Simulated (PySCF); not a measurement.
A calculated (PW91, PySCF 2.14, cc-pVDZ-X2C, the spin-free X2C one-electron Hamiltonian (Gaussian nucleus)) atom or ion has these occupied shells.

```
shell  electrons  orbital energy (eV)  rms radius, mean of both spins (bohr)
 1s α          1            -134716.6                                 0.0138
 1s β          1            -134716.6                                 0.0138
 2s α          1             -25811.1                                 0.0561
 2s β          1             -25811.0                                 0.0561
 2p α          3             -21175.3                                 0.0538
 2p β          3             -21175.3                                 0.0538
 3s α          1              -6654.1                                  0.143
 3s β          1              -6653.6                                  0.143
 3p α          3              -5379.3                                  0.150
 3p β          3              -5378.8                                  0.150
 3d α          5              -4282.1                                  0.138
 3d β          5              -4281.7                                  0.138
 4s α          1              -1760.7                                  0.307
 4s β          1              -1760.4                                  0.307
 4p α          3              -1342.1                                  0.333
 4p β          3              -1341.8                                  0.333
 4d α          5              -929.49                                  0.348
 4d β          5              -929.18                                  0.348
 4f α          7              -520.58                                  0.341
 4f β          7              -520.09                                  0.341
 5s α          1              -406.10                                  0.625
 5s β          1              -404.51                                  0.625
 5p α          3              -271.90                                  0.704
 5p β          3              -269.88                                  0.704
 5d α          5              -133.47                                  0.825
 5d β          5              -131.07                                  0.825
 6s α          1              -63.165                                   1.38
 6s β          1              -60.965                                   1.38
 6p α          3              -31.885                                   1.75
 6p β          3              -30.191                                   1.75
 5f α          7              -11.579                                   1.33
 7s α          1               -9.782                                   3.82
 5f β          3               -9.748                                   1.33
```

Problem. Name the element and its charge.

Solution. Cf⁺ (californium, charge +1), in [Rn] 5f10 7s1, one real determinant.

The PySCF run behind this took 5.7 s on one thread of Arm Neoverse V2. The host was shared, so the time is rough. Work shared with other runs, such as the integrals, isn't counted.
